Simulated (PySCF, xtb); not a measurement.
C₂H₃ClF₂Si, SMILES F[SiH](F)/C=C\Cl.

GFN2-xTB (xtb) at its own geometry gives an orbital gap of 4.10 eV and a dipole moment of 2.40 D.

Geometry optimised at PBE-D3(BJ)/def2-SVP. The structure was generated by enumeration; whether it is a known compound was not checked. One conformer was computed; it need not be the lowest.

**Question.** What does M06-2X/def2-TZVP (PySCF) give? (An estimate is asked for; the answer gives what the named calculation found.)

**Answer.** gap 8.70 eV (levels -9.41 and -0.71 eV), dipole 2.60 D.
